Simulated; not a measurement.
Reactions of `NC(F)([SiH3])S`.

Isolated molecules relaxed with PBE0-D4/def2-TZVP; ΔE leaves out vibrations. CBS: MP2 limit from def2 TZ/QZ plus the TZ coupled-cluster correction, frozen cores. This one scheme is used for every species, atoms too. Functionals use def2-TZVPP. Open shells (•) are unrestricted, without spin–orbit coupling. Spin–orbit coupling would lower the free atoms: a little for C, F, S, Si. Each species was taken in one conformer, which may not be the lowest.

| reaction | CCSD(T)/CBS(def2) (kJ/mol) |
| --- | --- |
| `NC(F)([SiH3])S` + `NC(F)[SiH2]O` → `NC([SiH3])[SiH2]O` + `NC(F)(F)S` | ? |
| `NC(F)([SiH3])S` → `NC(F)S` + `[SiH2]` | 224 |
| `NC(F)([SiH3])S` + `[OH][AlH2]` → `[AlH2][O][SiH3]` + `NC(F)S` | -119 |
| `NC(F)([SiH3])S` + H–F → `NC(F)(F)[SiH3]` + H₂S | 18 |
| `NC(F)([SiH3])S` + H₂ → `NC(F)[SiH3]` + H₂S | -63 |
| `NC(F)([SiH3])S` + `O=C[N]([AlH2])[SiH3]` → `[AlH2][N]([SiH3])[SiH3]` + `NC(F)(S)C=O` | ? |
| `NC(F)([SiH3])S` + H–F → `NC(F)(F)S` + SiH₄ | 32 |
| `NC(F)([SiH3])S` + H₂ → `FC([SiH3])S` + NH₃ | -63 |
| `NC(F)([SiH3])S` + `O[Si](O)(F)O[SiH3]` → `O[Si](F)(O[SiH3])O[SiH3]` + `NC(F)S` | -116 |
| `NC(F)([SiH3])S` → C• + F• + 6 H• + N• + S• + Si• | ? |

Fill in the missing values. (Best estimate.)

The program gave: `NC(F)([SiH3])S` + `NC(F)[SiH2]O` → `NC([SiH3])[SiH2]O` + `NC(F)(F)S`: -23.9 kJ/mol; `NC(F)([SiH3])S` + `O=C[N]([AlH2])[SiH3]` → `[AlH2][N]([SiH3])[SiH3]` + `NC(F)(S)C=O`: -32.2 kJ/mol; `NC(F)([SiH3])S` → C• + F• + 6 H• + N• + S• + Si•: +3609.2 kJ/mol.

Largest T1 diagnostic: 0.015, for `O=C[N]([AlH2])[SiH3]`.

Wall times of runs on species here (2 to 14 atoms): PBE0-D4/def2-TZVPP single point (21 runs), 0.05 to 4.9 s each on 2 to 4 threads, plus one NVIDIA H100 GPU for one of the runs; CCSD(T)/def2-TZVPP single point (21 runs), 0.1 s to 18 min each on 2 to 4 threads, plus one NVIDIA H100 GPU for one of the runs. They ran on various AMD EPYC, Arm Neoverse and Intel Xeon processors (where recorded). Some hosts and some GPUs were shared with other jobs. The program was a development build.
